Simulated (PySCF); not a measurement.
**J couplings in C5H4F2O3**

Bonds (- single, = double, # triple, : aromatic): C1-O2 1.423 Å, O2-C3 1.339 Å, C3=C4 1.334 Å, C4-F5 1.335 Å, C4-O6 1.379 Å, O6-C7 1.380 Å, C7=C8 1.323 Å, C8-F9 1.330 Å, C8-O10 1.371 Å, O10-C3 1.403 Å. C1 carries H11, H12, H13; C7 carries H14.

Indirect spin–spin couplings were computed at B3LYP/pcJ-1 (spin–dipole term only in couplings to heteroatoms) (PySCF 2.14.0 with density-fitted response routines) on a GFN2-xTB structure, for the isolated molecule, without vibrational or relativistic corrections. Couplings are averaged over pairs made equivalent by symmetry, fast rotation or ring inversion, so a value needn't be that of the named pair in this geometry, while other rotamers aren't included; one pair stands for each set, and the list holds those of at least 1.5 Hz over up to four bonds, among pairs with at least one F or H atom (others weren't computed). One-bond C–F couplings come out tens of Hz too large with common functionals.

Isotopes: 13C, 19F, 1H, 17O. Couplings to quadrupolar nuclei such as 17O and 33S are rarely resolved in practice.

| pair | bonds | J (Hz) |
| --- | --- | --- |
| C1, H11 | 1 | 151.4 |
| C4, F5 | 1 | -341.7 |
| C7, H14 | 1 | 212.3 |
| C8, F9 | 1 | ? |
| O2, H11 | 2 | -6.8 |
| C3, F5 | 2 | ? |
| F5, O6 | 2 | ? |
| O6, H14 | 2 | -20.7 |
| C7, F9 | 2 | 53.1 |
| C8, H14 | 2 | ? |
| F9, O10 | 2 | -30.0 |
| H11, H12 | 2 | -11.2 |
| O2, F5 | 3 | -7.8 |
| C3, H11 | 3 | 4.8 |
| C4, H14 | 3 | 7.9 |
| F5, C7 | 3 | 2.1 |
| F5, O10 | 3 | ? |
| O6, F9 | 3 | ? |
| F9, H14 | 3 | -5.5 |
| C4, F9 | 4 | 1.7 |

Estimate the withheld couplings, with signs.

## Answers


- 1J(C8,F9) = -349.8 Hz (bond length 1.330 Å)
- 2J(C3,F5) = 39.9 Hz (angle at C4 123°)
- 2J(F5,O6) = -35.9 Hz (angle at C4 112°)
- 2J(C8,H14) = 10.1 Hz (angle at C7 125°)
- 3J(F5,O10) = 13.4 Hz (dihedral angle 180°)
- 3J(O6,F9) = 17.2 Hz (dihedral angle 178°)

Cost: the B3LYP/pcJ-1 indirect spin-spin coupling run behind this (14 atoms in its input) took 2.3 min (wall time) on one thread (processor not recorded).
